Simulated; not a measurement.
The numbers below are computed, except where a source is named.
Cf0.5+, 97.5 electrons, occupied as [Rn] 5f(up 5, down 5) 7s(up 0.75, down 0.75) (fractional occupations, a model configuration). Code: a radial shooting solver on a logarithmic mesh with Libxc functionals. Model: scalar-relativistic Kohn-Sham, LDA (Slater exchange, Perdew-Wang correlation), spin-polarised, spherical densities, finite nucleus; Fermi nuclear charge, rms radius 5.84 fm (estimated from 0.836 A^(1/3) + 0.57 fm).

Normalised radial functions P(r) = r R(r), r in bohr:

r	6p	7s
0.0009719	0.0027	0.0250
0.001338	0.0044	0.0299
0.001843	0.0072	0.0350
0.002538	0.0119	0.0398
0.003468	0.0191	0.0432
0.004776	0.0306	0.0440
0.006577	0.0482	0.0399
0.009057	0.0734	0.0283
0.01247	0.1063	0.0076
0.01718	0.1426	-0.0212
0.02365	0.1689	-0.0508
0.03257	0.1596	-0.0651
0.04486	0.0842	-0.0439
0.06178	-0.0621	0.0179
0.0844	-0.2057	0.0811
0.1162	-0.2057	0.0737
0.1601	0.0318	-0.0353
0.2204	0.3030	-0.1250
0.3035	0.2051	-0.0317
0.418	-0.2624	0.1522
0.5757	-0.4650	0.1185
0.7928	0.0137	-0.1501
1.092	0.6894	-0.2753
1.503	0.9108	-0.0427
2.07	0.6546	0.3464
2.829	0.3022	0.5790
3.895	0.0842	0.5432
5.364	0.0127	0.3239
7.387	0.0008	0.1158
10.17	0.0000	0.0219

6p: eigenvalue -27.592 eV, 4 radial nodes at r = 0.0547, 0.155, 0.353, 0.788 bohr, <r> = 1.66 bohr, 90 % of the charge inside 2.42 bohr. 7s: eigenvalue -6.818 eV, 6 radial nodes at r = 0.0137, 0.0571, 0.147, 0.320, 0.671, 1.56 bohr, <r> = 3.70 bohr, 90 % of the charge inside 5.41 bohr.

Run time: the run behind this took 0.34 s on one thread (processor not recorded).
